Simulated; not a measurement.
CH5ClF2Si, singlet: a relaxation.

The input file, in.yaml:

```yaml
crystal:
  periodic: [false, false, false]
  atoms:
    - {symbol: Si, position_ang: [-0.674899, 0.207593, -0.646025]}
    - {symbol: Cl, position_ang: [0.049588, 2.021917, 1.143894]}
    - {symbol: F, position_ang: [-0.909809, -0.969329, -1.686212]}
    - {symbol: F, position_ang: [-2.068096, 0.285303, 0.125208]}
    - {symbol: H, position_ang: [-0.358584, 1.374826, -1.498625]}
    - {symbol: H, position_ang: [0.429072, 0.765374, 0.864126]}
    - {symbol: C, position_ang: [0.690070, -0.688626, 0.334185]}
    - {symbol: H, position_ang: [1.398432, -0.916387, -0.466017]}
    - {symbol: H, position_ang: [1.326914, -0.497695, 1.221110]}
    - {symbol: H, position_ang: [0.117212, -1.582876, 0.608257]}
basis:
  gaussian: {orbitals: def2-TZVP}
hamiltonian: {xc: pbe0, dispersion: d4}
relax: {f_tol: 0.005, max_steps: 200}
```

Launched with

```bash
dft run in.yaml --threads 8 --pin off --events-out ev --progress --plain --max-ram 19148MiB
```

What the program printed:

```
Functional definition: PBE0
  name "PBE0"
  cite "Adamo & Barone, J. Chem. Phys. 110, 6158 (1999) doi:10.1063/1.478522"
  cite "Perdew, Burke & Ernzerhof, Phys. Rev. Lett. 77, 3865 (1996) doi:10.1103/PhysRevLett.77.3865"
  parent pbe
  parameter a = 0.25
  parameter kappa = 0.804
  parameter beta = 0.06672455060314922
  exchange = (1 - a)*pbe_x(kappa = kappa, mu = beta*pi^2/3) + a*exact_x
  correlation = pbe_c(beta = beta)
1248 factors; their error is unknown
mean field evaluation 1: about -26938.7748 eV, gradient 5.9e1 eV
mean field evaluation 2: about -26935.4228 eV, gradient 7.4e1 eV
mean field evaluation 4: about -26944.9774 eV, gradient 2.5e0 eV
mean field evaluation 8: about -26944.9885 eV, gradient 3.0e-2 eV
mean field evaluation 16: about -26945.0748 eV, gradient 6.1e-5 eV
mean field -26945.07479591 eV, -990.2132347219 hartree, gradient 6.1e-5 eV, S^2 0.000000; 0 other end points of the search recorded, 0 dependent functions left out
the calculation of the forces begins
reference -26945.07482372 eV, -990.2132357441 hartree; 30, 30 occupied and 167, 167 virtual orbitals, 1248 factors
relax step   1: F+E_penalty+E_count = -26945.25613138 eV  Δ(F+E_penalty+E_count) = +0.000e0 eV  max|allowed force component| = 1.334e0 eV/Å  Δτ_max = 0.0000 Å  (27 SCF iters, accepted)
relax step   2: F+E_penalty+E_count = -26945.65418259 eV  Δ(F+E_penalty+E_count) = -3.981e-1 eV  max|allowed force component| = 1.347e0 eV/Å  Δτ_max = 0.1885 Å  (30 SCF iters, accepted)
relax step   3: F+E_penalty+E_count = -26945.97758167 eV  Δ(F+E_penalty+E_count) = -3.234e-1 eV  max|allowed force component| = 1.562e0 eV/Å  Δτ_max = 0.1950 Å  (30 SCF iters, accepted)
relax step   4: F+E_penalty+E_count = -26946.18923093 eV  Δ(F+E_penalty+E_count) = -2.116e-1 eV  max|allowed force component| = 7.569e-1 eV/Å  Δτ_max = 0.1987 Å  (30 SCF iters, accepted)
relax step   5: F+E_penalty+E_count = -26946.28284296 eV  Δ(F+E_penalty+E_count) = -9.361e-2 eV  max|allowed force component| = 3.742e-1 eV/Å  Δτ_max = 0.1947 Å  (30 SCF iters, accepted)
relax step   6: F+E_penalty+E_count = -26946.32810923 eV  Δ(F+E_penalty+E_count) = -4.527e-2 eV  max|allowed force component| = 2.129e-1 eV/Å  Δτ_max = 0.1909 Å  (29 SCF iters, accepted)
relax step   7: F+E_penalty+E_count = -26946.35081495 eV  Δ(F+E_penalty+E_count) = -2.271e-2 eV  max|allowed force component| = 6.406e-1 eV/Å  Δτ_max = 0.1995 Å  (30 SCF iters, accepted)
relax step   8: F+E_penalty+E_count = -26946.37161383 eV  Δ(F+E_penalty+E_count) = -2.080e-2 eV  max|allowed force component| = 3.862e-1 eV/Å  Δτ_max = 0.2000 Å  (29 SCF iters, accepted)
relax step   9: F+E_penalty+E_count = -26946.38041683 eV  Δ(F+E_penalty+E_count) = -8.803e-3 eV  max|allowed force component| = 7.515e-1 eV/Å  Δτ_max = 0.1925 Å  (29 SCF iters, accepted)
relax step  10: F+E_penalty+E_count = -26946.40980351 eV  Δ(F+E_penalty+E_count) = -2.939e-2 eV  max|allowed force component| = 1.395e-1 eV/Å  Δτ_max = 0.1980 Å  (29 SCF iters, accepted)
relax step  11: F+E_penalty+E_count = -26946.42840607 eV  Δ(F+E_penalty+E_count) = -1.860e-2 eV  max|allowed force component| = 1.442e-1 eV/Å  Δτ_max = 0.1444 Å  (28 SCF iters, accepted)
relax step  12: F+E_penalty+E_count = -26946.41726255 eV  Δ(F+E_penalty+E_count) = +1.114e-2 eV  max|allowed force component| = 9.779e-1 eV/Å  Δτ_max = 0.1951 Å  (29 SCF iters, rejected (line search))
relax step  13: F+E_penalty+E_count = -26946.43608655 eV  Δ(F+E_penalty+E_count) = -7.680e-3 eV  max|allowed force component| = 2.787e-1 eV/Å  Δτ_max = 0.0975 Å  (30 SCF iters, accepted)
relax step  14: F+E_penalty+E_count = -26946.44793187 eV  Δ(F+E_penalty+E_count) = -1.185e-2 eV  max|allowed force component| = 3.018e-1 eV/Å  Δτ_max = 0.0975 Å  (29 SCF iters, accepted)
relax step  15: F+E_penalty+E_count = -26946.46018360 eV  Δ(F+E_penalty+E_count) = -1.225e-2 eV  max|allowed force component| = 4.787e-1 eV/Å  Δτ_max = 0.1444 Å  (29 SCF iters, accepted)
relax step  16: F+E_penalty+E_count = -26946.48688752 eV  Δ(F+E_penalty+E_count) = -2.670e-2 eV  max|allowed force component| = 2.240e-1 eV/Å  Δτ_max = 0.1999 Å  (35 SCF iters, accepted)
[...]
relax step  37: F+E_penalty+E_count = -26946.52555445 eV  Δ(F+E_penalty+E_count) = -1.773e-5 eV  max|allowed force component| = 1.129e-2 eV/Å  Δτ_max = 0.0035 Å  (22 SCF iters, accepted)
relax step  38: F+E_penalty+E_count = -26946.52579711 eV  Δ(F+E_penalty+E_count) = -2.427e-4 eV  max|allowed force component| = 2.075e-2 eV/Å  Δτ_max = 0.0690 Å  (29 SCF iters, accepted)
relax step  39: F+E_penalty+E_count = -26946.52581271 eV  Δ(F+E_penalty+E_count) = -1.560e-5 eV  max|allowed force component| = 6.369e-2 eV/Å  Δτ_max = 0.0618 Å  (29 SCF iters, accepted)
relax step  40: F+E_penalty+E_count = -26946.52596725 eV  Δ(F+E_penalty+E_count) = -1.545e-4 eV  max|allowed force component| = 2.612e-2 eV/Å  Δτ_max = 0.0102 Å  (31 SCF iters, accepted)
relax step  41: F+E_penalty+E_count = -26946.52604637 eV  Δ(F+E_penalty+E_count) = -7.912e-5 eV  max|allowed force component| = 3.594e-3 eV/Å  Δτ_max = 0.0075 Å  (31 SCF iters, accepted)
relax step  42: F+E_penalty+E_count = -26946.52611646 eV  Δ(F+E_penalty+E_count) = -7.009e-5 eV  max|allowed force component| = 6.232e-3 eV/Å  Δτ_max = 0.0285 Å  (30 SCF iters, accepted)
relax step  43: F+E_penalty+E_count = -26946.52567737 eV  Δ(F+E_penalty+E_count) = +4.391e-4 eV  max|allowed force component| = 9.535e-2 eV/Å  Δτ_max = 0.1205 Å  (30 SCF iters, rejected (line search))
relax step  44: F+E_penalty+E_count = -26946.52620591 eV  Δ(F+E_penalty+E_count) = -8.945e-5 eV  max|allowed force component| = 2.299e-2 eV/Å  Δτ_max = 0.0581 Å  (29 SCF iters, accepted)
relax step  45: F+E_penalty+E_count = -26946.52624517 eV  Δ(F+E_penalty+E_count) = -3.926e-5 eV  max|allowed force component| = 1.813e-2 eV/Å  Δτ_max = 0.0199 Å  (30 SCF iters, accepted)
relax step  46: F+E_penalty+E_count = -26946.52629825 eV  Δ(F+E_penalty+E_count) = -5.308e-5 eV  max|allowed force component| = 1.202e-2 eV/Å  Δτ_max = 0.0254 Å  (30 SCF iters, accepted)
relax step  47: F+E_penalty+E_count = -26946.52635169 eV  Δ(F+E_penalty+E_count) = -5.344e-5 eV  max|allowed force component| = 1.127e-2 eV/Å  Δτ_max = 0.0511 Å  (29 SCF iters, accepted)
relax step  48: F+E_penalty+E_count = -26946.52632808 eV  Δ(F+E_penalty+E_count) = +2.361e-5 eV  max|allowed force component| = 3.047e-2 eV/Å  Δτ_max = 0.0463 Å  (29 SCF iters, rejected (line search))
relax step  49: F+E_penalty+E_count = -26946.52637338 eV  Δ(F+E_penalty+E_count) = -2.169e-5 eV  max|allowed force component| = 8.370e-3 eV/Å  Δτ_max = 0.0227 Å  (30 SCF iters, accepted)
relax step  50: F+E_penalty+E_count = -26946.52638654 eV  Δ(F+E_penalty+E_count) = -1.316e-5 eV  max|allowed force component| = 5.476e-3 eV/Å  Δτ_max = 0.0208 Å  (30 SCF iters, accepted)
relax step  51: F+E_penalty+E_count = -26946.52639827 eV  Δ(F+E_penalty+E_count) = -1.173e-5 eV  max|allowed force component| = 6.289e-3 eV/Å  Δτ_max = 0.0235 Å  (30 SCF iters, accepted)
relax step  52: F+E_penalty+E_count = -26946.52640481 eV  Δ(F+E_penalty+E_count) = -6.544e-6 eV  max|allowed force component| = 8.126e-3 eV/Å  Δτ_max = 0.0185 Å  (30 SCF iters, accepted)
relax step  53: F+E_penalty+E_count = -26946.52640908 eV  Δ(F+E_penalty+E_count) = -4.263e-6 eV  max|allowed force component| = 7.572e-3 eV/Å  Δτ_max = 0.0078 Å  (31 SCF iters, accepted)
relax step  54: F+E_penalty+E_count = -26946.52641496 eV  Δ(F+E_penalty+E_count) = -5.877e-6 eV  max|allowed force component| = 9.495e-3 eV/Å  Δτ_max = 0.0121 Å  (30 SCF iters, accepted)
relax step  55: F+E_penalty+E_count = -26946.52641847 eV  Δ(F+E_penalty+E_count) = -3.513e-6 eV  max|allowed force component| = 9.794e-3 eV/Å  Δτ_max = 0.0126 Å  (30 SCF iters, accepted)
relax step  56: F+E_penalty+E_count = -26946.52642189 eV  Δ(F+E_penalty+E_count) = -3.420e-6 eV  max|allowed force component| = 8.656e-3 eV/Å  Δτ_max = 0.0210 Å  (30 SCF iters, accepted)
relax step  57: F+E_penalty+E_count = -26946.52642395 eV  Δ(F+E_penalty+E_count) = -2.061e-6 eV  max|allowed force component| = 8.437e-3 eV/Å  Δτ_max = 0.0090 Å  (31 SCF iters, accepted)
relax step  58: F+E_penalty+E_count = -26946.52642792 eV  Δ(F+E_penalty+E_count) = -3.972e-6 eV  max|allowed force component| = 8.775e-3 eV/Å  Δτ_max = 0.0164 Å  (30 SCF iters, accepted)
relax step  59: F+E_penalty+E_count = -26946.52643066 eV  Δ(F+E_penalty+E_count) = -2.744e-6 eV  max|allowed force component| = 9.124e-3 eV/Å  Δτ_max = 0.0091 Å  (31 SCF iters, accepted)
relax step  60: F+E_penalty+E_count = -26946.52643626 eV  Δ(F+E_penalty+E_count) = -5.592e-6 eV  max|allowed force component| = 9.350e-3 eV/Å  Δτ_max = 0.0205 Å  (30 SCF iters, accepted)
relax step  61: F+E_penalty+E_count = -26946.52643963 eV  Δ(F+E_penalty+E_count) = -3.373e-6 eV  max|allowed force component| = 8.525e-3 eV/Å  Δτ_max = 0.0132 Å  (30 SCF iters, accepted)
relax step  62: F+E_penalty+E_count = -26946.52644315 eV  Δ(F+E_penalty+E_count) = -3.520e-6 eV  max|allowed force component| = 9.027e-3 eV/Å  Δτ_max = 0.0088 Å  (31 SCF iters, accepted)
relax step  63: F+E_penalty+E_count = -26946.52644939 eV  Δ(F+E_penalty+E_count) = -6.239e-6 eV  max|allowed force component| = 9.099e-3 eV/Å  Δτ_max = 0.0159 Å  (30 SCF iters, accepted)
relax step  64: F+E_penalty+E_count = -26946.52645384 eV  Δ(F+E_penalty+E_count) = -4.455e-6 eV  max|allowed force component| = 8.689e-3 eV/Å  Δτ_max = 0.0173 Å  (30 SCF iters, accepted)
relax step  65: F+E_penalty+E_count = -26946.52645653 eV  Δ(F+E_penalty+E_count) = -2.687e-6 eV  max|allowed force component| = 8.178e-3 eV/Å  Δτ_max = 0.0110 Å  (30 SCF iters, accepted)
relax step  66: F+E_penalty+E_count = -26946.52645963 eV  Δ(F+E_penalty+E_count) = -3.098e-6 eV  max|allowed force component| = 7.589e-3 eV/Å  Δτ_max = 0.0115 Å  (30 SCF iters, accepted)
relax step  67: F+E_penalty+E_count = -26946.52646229 eV  Δ(F+E_penalty+E_count) = -2.657e-6 eV  max|allowed force component| = 6.644e-3 eV/Å  Δτ_max = 0.0123 Å  (30 SCF iters, accepted)
relax step  68: F+E_penalty+E_count = -26946.52646387 eV  Δ(F+E_penalty+E_count) = -1.586e-6 eV  max|allowed force component| = 3.794e-3 eV/Å  Δτ_max = 0.0071 Å  (31 SCF iters, accepted)
Total energy: -26946.52649465 eV, -990.2665836666 hartree
Atom 0 at    -0.578999    -0.105124    -1.000342 Å, force    -0.000957     0.000307    -0.000164 eV/Å
Atom 1 at     0.229796     1.887690     2.658448 Å, force    -0.003141    -0.000575    -0.003677 eV/Å
Atom 2 at    -1.686242    -1.199662    -1.314452 Å, force     0.000994     0.002201     0.001190 eV/Å
Atom 3 at    -1.298602     1.004339    -0.092840 Å, force    -0.000055    -0.002002    -0.001824 eV/Å
Atom 4 at    -0.216062     0.551882    -2.270867 Å, force    -0.000216    -0.000390     0.000919 eV/Å
Atom 5 at    -0.582002     1.712030     1.678279 Å, force     0.003183     0.000562     0.003794 eV/Å
Atom 6 at     0.813719    -0.846918    -0.061929 Å, force     0.000631     0.000282     0.000152 eV/Å
Atom 7 at     1.310012    -1.615153    -0.659859 Å, force    -0.000203     0.000293     0.000325 eV/Å
Atom 8 at     1.550289    -0.083453     0.199825 Å, force    -0.000479    -0.000793    -0.000073 eV/Å
Atom 9 at     0.457990    -1.305532     0.863638 Å, force     0.000243     0.000114    -0.000643 eV/Å
Dipole moment:     0.278494    -0.178759    -0.268750 e Å

[the SCF lines of later steps are left out]
```

The lines “mean field evaluation” count trial sets of orbitals through the whole run, from several starts and some on an approximate energy, so they need not fall steadily or lie above the final value.

The run took about 64 s on 8 CPU threads of an Intel Xeon 6975P-C (shared host).
